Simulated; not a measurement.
Relaxation of [C4H5Si]+ (intended: bonds 3 C–C, 4 C–H, 2 C–Si, 1 H–Si; bond C1-H6 stretched by 0.9 A). Method: PBE0/def2-TZVP, restricted.

Input:
```yaml
crystal:
  periodic: [false, false, false]
  atoms:
    - { symbol: C, position_ang: [-0.3095, -1.0835, -0.0357] }
    - { symbol: C, position_ang: [1.0029, -0.853, -0.237] }
    - { symbol: Si, position_ang: [1.2814, 1.0081, -0.1244] }
    - { symbol: C, position_ang: [-0.5544, 1.2976, 0.1962] }
    - { symbol: C, position_ang: [-1.1641, 0.0971, 0.1915] }
    - { symbol: H, position_ang: [-1.1164, -2.889, -0.047] }
    - { symbol: H, position_ang: [1.7174, -1.6407, -0.4082] }
    - { symbol: H, position_ang: [2.4432, 1.8712, -0.227] }
    - { symbol: H, position_ang: [-1.0769, 2.2278, 0.3483] }
    - { symbol: H, position_ang: [-2.2237, -0.0354, 0.343] }
basis:
  gaussian: { orbitals: def2-TZVP }
hamiltonian:
  xc: pbe0
total_charge: 1
magnetization:
  spin_polarized: false
relax:
  f_tol: 0.004
  max_steps: 150
  escape_saddle: false
```

Output:

```
[...]
integrals: 0.10 GiB planned
1208 factors; their error is unknown
mean field: 0.98 GiB planned
mean field -12087.88117903 eV, -444.2214398691 hartree, gradient 1.1e-5 eV, S^2 0.000000; 0 other end points of the search recorded, 0 dependent functions left out
the calculation of the forces begins
reference -12087.88121123 eV, -444.2214410524 hartree; 21, 21 occupied and 170, 170 virtual orbitals, 1208 factors
relax step   2: F+E_penalty+E_count = -12087.88117903 eV  Δ(F+E_penalty+E_count) = -1.191e0 eV  max|allowed force component| = 4.404e0 eV/Å  Δτ_max = 0.1967 Å  (35 SCF iters, accepted)
these checks for a lower state are left out or cut short: starts, cluster_reference, orbital_swaps, neighbouring_geometries, increment
integrals: 0.10 GiB planned
1208 factors; their error is unknown
mean field: 0.98 GiB planned
mean field evaluation 32: about -12089.1323 eV, gradient 6.1e-4 eV
mean field -12089.13229622 eV, -444.2674175780 hartree, gradient 8.7e-6 eV, S^2 0.000000; 0 other end points of the search recorded, 0 dependent functions left out
the calculation of the forces begins
reference -12089.13232775 eV, -444.2674187367 hartree; 21, 21 occupied and 170, 170 virtual orbitals, 1208 factors
relax step   3: F+E_penalty+E_count = -12089.13229622 eV  Δ(F+E_penalty+E_count) = -1.251e0 eV  max|allowed force component| = 4.691e0 eV/Å  Δτ_max = 0.1980 Å  (35 SCF iters, accepted)
these checks for a lower state are left out or cut short: starts, cluster_reference, orbital_swaps, neighbouring_geometries, increment
integrals: 0.10 GiB planned
1208 factors; their error is unknown
mean field: 0.99 GiB planned
mean field -12090.23395556 eV, -444.3079028118 hartree, gradient 1.6e-5 eV, S^2 0.000000; 0 other end points of the search recorded, 0 dependent functions left out
the calculation of the forces begins
reference -12090.23398688 eV, -444.3079039628 hartree; 21, 21 occupied and 170, 170 virtual orbitals, 1208 factors
relax step   4: F+E_penalty+E_count = -12090.23395556 eV  Δ(F+E_penalty+E_count) = -1.102e0 eV  max|allowed force component| = 3.577e0 eV/Å  Δτ_max = 0.1999 Å  (35 SCF iters, accepted)
these checks for a lower state are left out or cut short: starts, cluster_reference, orbital_swaps, neighbouring_geometries, increment
integrals: 0.10 GiB planned
1208 factors; their error is unknown
mean field: 0.99 GiB planned
mean field -12090.61429870 eV, -444.3218801647 hartree, gradient 1.8e-5 eV, S^2 0.000000; 0 other end points of the search recorded, 0 dependent functions left out
the calculation of the forces begins
reference -12090.61432991 eV, -444.3218813113 hartree; 21, 21 occupied and 170, 170 virtual orbitals, 1208 factors
relax step   5: F+E_penalty+E_count = -12090.61429870 eV  Δ(F+E_penalty+E_count) = -3.803e-1 eV  max|allowed force component| = 3.336e0 eV/Å  Δτ_max = 0.1976 Å  (34 SCF iters, accepted)
these checks for a lower state are left out or cut short: starts, cluster_reference, orbital_swaps, neighbouring_geometries, increment
integrals: 0.10 GiB planned
1208 factors; their error is unknown
mean field: 0.99 GiB planned
mean field -12090.55490505 eV, -444.3196974881 hartree, gradient 1.5e-5 eV, S^2 0.000000; 0 other end points of the search recorded, 0 dependent functions left out
the calculation of the forces begins
reference -12090.55493601 eV, -444.3196986259 hartree; 21, 21 occupied and 170, 170 virtual orbitals, 1208 factors
relax step   6: F+E_penalty+E_count = -12090.55490505 eV  Δ(F+E_penalty+E_count) = +5.939e-2 eV  max|allowed force component| = 2.166e0 eV/Å  Δτ_max = 0.1251 Å  (36 SCF iters, rejected (line search))
these checks for a lower state are left out or cut short: starts, cluster_reference, orbital_swaps, neighbouring_geometries, increment
integrals: 0.10 GiB planned
1208 factors; their error is unknown
mean field: 0.99 GiB planned
mean field evaluation 64: about -12090.7415 eV, gradient 2.2e-5 eV
mean field -12090.74145199 eV, -444.3265529616 hartree, gradient 2.2e-5 eV, S^2 0.000000; 0 other end points of the search recorded, 0 dependent functions left out
the calculation of the forces begins
reference -12090.74148317 eV, -444.3265541077 hartree; 21, 21 occupied and 170, 170 virtual orbitals, 1208 factors
relax step   7: F+E_penalty+E_count = -12090.74145199 eV  Δ(F+E_penalty+E_count) = -1.272e-1 eV  max|allowed force component| = 2.080e-1 eV/Å  Δτ_max = 0.0600 Å  (35 SCF iters, accepted)
these checks for a lower state are left out or cut short: starts, cluster_reference, orbital_swaps, neighbouring_geometries, increment
integrals: 0.10 GiB planned
1208 factors; their error is unknown
mean field: 0.99 GiB planned
mean field -12090.75203566 eV, -444.3269419044 hartree, gradient 2.1e-5 eV, S^2 0.000000; 0 other end points of the search recorded, 0 dependent functions left out
the calculation of the forces begins
reference -12090.75206682 eV, -444.3269430496 hartree; 21, 21 occupied and 170, 170 virtual orbitals, 1208 factors
relax step   8: F+E_penalty+E_count = -12090.75203566 eV  Δ(F+E_penalty+E_count) = -1.058e-2 eV  max|allowed force component| = 1.383e-1 eV/Å  Δτ_max = 0.0284 Å  (34 SCF iters, accepted)
these checks for a lower state are left out or cut short: starts, cluster_reference, orbital_swaps, neighbouring_geometries, increment
integrals: 0.10 GiB planned
1208 factors; their error is unknown
mean field: 0.99 GiB planned
mean field -12090.75289874 eV, -444.3269736222 hartree, gradient 1.5e-5 eV, S^2 0.000000; 0 other end points of the search recorded, 0 dependent functions left out
the calculation of the forces begins
reference -12090.75292991 eV, -444.3269747673 hartree; 21, 21 occupied and 170, 170 virtual orbitals, 1208 factors
relax step   9: F+E_penalty+E_count = -12090.75289874 eV  Δ(F+E_penalty+E_count) = -8.631e-4 eV  max|allowed force component| = 4.064e-2 eV/Å  Δτ_max = 0.0110 Å  (35 SCF iters, accepted)
these checks for a lower state are left out or cut short: starts, cluster_reference, orbital_swaps, neighbouring_geometries, increment
integrals: 0.10 GiB planned
1208 factors; their error is unknown
mean field: 0.99 GiB planned
mean field -12090.75295088 eV, -444.3269755380 hartree, gradient 1.5e-5 eV, S^2 0.000000; 0 other end points of the search recorded, 0 dependent functions left out
the calculation of the forces begins
reference -12090.75298204 eV, -444.3269766832 hartree; 21, 21 occupied and 170, 170 virtual orbitals, 1208 factors
relax step  10: F+E_penalty+E_count = -12090.75295088 eV  Δ(F+E_penalty+E_count) = -5.213e-5 eV  max|allowed force component| = 1.921e-2 eV/Å  Δτ_max = 0.0027 Å  (34 SCF iters, accepted)
these checks for a lower state are left out or cut short: starts, cluster_reference, orbital_swaps, neighbouring_geometries, increment
integrals: 0.10 GiB planned
1208 factors; their error is unknown
mean field: 0.99 GiB planned
mean field -12090.75295684 eV, -444.3269757572 hartree, gradient 1.5e-5 eV, S^2 0.000000; 0 other end points of the search recorded, 0 dependent functions left out
the calculation of the forces begins
reference -12090.75298800 eV, -444.3269769024 hartree; 21, 21 occupied and 170, 170 virtual orbitals, 1208 factors
relax step  11: F+E_penalty+E_count = -12090.75295684 eV  Δ(F+E_penalty+E_count) = -5.965e-6 eV  max|allowed force component| = 1.664e-3 eV/Å  Δτ_max = 0.0007 Å  (34 SCF iters, accepted)
integrals: 0.10 GiB planned
1208 factors; their error is unknown
mean field: 0.99 GiB planned
mean field evaluation 96: about -12090.7526 eV, gradient 4.9e-1 eV
mean field -12090.75295684 eV, -444.3269757572 hartree, gradient 1.5e-5 eV, S^2 0.000000; 1 other end points of the search recorded, 0 dependent functions left out
the calculation of the forces begins
reference -12090.75298800 eV, -444.3269769024 hartree; 21, 21 occupied and 170, 170 virtual orbitals, 1208 factors
Total energy: -12090.75298800 eV, -444.3269769024 hartree
Atom 0 at    -0.310163    -1.157159    -0.045094 Å, force     0.001522    -0.000356    -0.000275 eV/Å
Atom 1 at     1.003493    -0.960253    -0.236536 Å, force    -0.001664    -0.000147     0.000005 eV/Å
Atom 2 at     1.142416     0.842042    -0.111978 Å, force     0.001137     0.000934    -0.000058 eV/Å
Atom 3 at    -0.592786     1.263037     0.196157 Å, force    -0.000486    -0.001453    -0.000364 eV/Å
Atom 4 at    -1.182158     0.057333     0.191124 Å, force     0.000203     0.001395     0.001105 eV/Å
Atom 5 at    -0.774933    -2.138913    -0.051279 Å, force    -0.000450     0.000188    -0.000209 eV/Å
Atom 6 at     1.732590    -1.736884    -0.414724 Å, force     0.000178     0.000601     0.000216 eV/Å
Atom 7 at     2.326152     1.714486    -0.227807 Å, force    -0.000972    -0.000721     0.000064 eV/Å
Atom 8 at    -1.097566     2.204987     0.352410 Å, force     0.000542    -0.000072    -0.000180 eV/Å
Atom 9 at    -2.247145    -0.088477     0.347427 Å, force    -0.000011    -0.000371    -0.000304 eV/Å
Dipole moment:     0.209412     0.154338    -0.020483 e Å
```

Vibrations at the relaxed geometry, end of the output:

```
Atom 2 at     1.142416     0.842042    -0.111978 Å, force     0.001154     0.000931    -0.000061 eV/Å
Atom 3 at    -0.592786     1.263037     0.196157 Å, force    -0.000547    -0.001349    -0.000345 eV/Å
Atom 4 at    -1.182158     0.057333     0.191125 Å, force     0.000268     0.001313     0.001087 eV/Å
Atom 5 at    -0.774933    -2.138912    -0.051279 Å, force    -0.000459     0.000190    -0.000208 eV/Å
Atom 6 at     1.732590    -1.736884    -0.414724 Å, force     0.000174     0.000602     0.000217 eV/Å
Atom 7 at     2.326152     1.714486    -0.227807 Å, force    -0.000974    -0.000720     0.000064 eV/Å
Atom 8 at    -1.097566     2.204987     0.352410 Å, force     0.000524    -0.000060    -0.000177 eV/Å
Atom 9 at    -2.247145    -0.088477     0.347427 Å, force    -0.000040    -0.000372    -0.000299 eV/Å
Dipole moment:     0.209412     0.154337    -0.020483 e Å
Vibrations: 197.24 303.33 493.85 552.24 586.63 690.85 735.89 779.27 810.37 910.15 935.52 1015.59 1026.64 1106.29 1117.21 1296.23 1339.63 1572.85 1604.93 2303.31 3192.69 3201.50 3261.26 3262.98 cm⁻¹, zero-point energy 2.002124 eV
```

Outcome: the intended bonds are there; minimum. Bonds are judged by distance (1.2 times the sum of covalent radii, 1.32 for bridging hydrogen, 1.5 where pieces are held stiffly; atoms across a flat four-ring of two O, N, S or halogen bridges, and doubly bridged s-block atoms, are not joined).
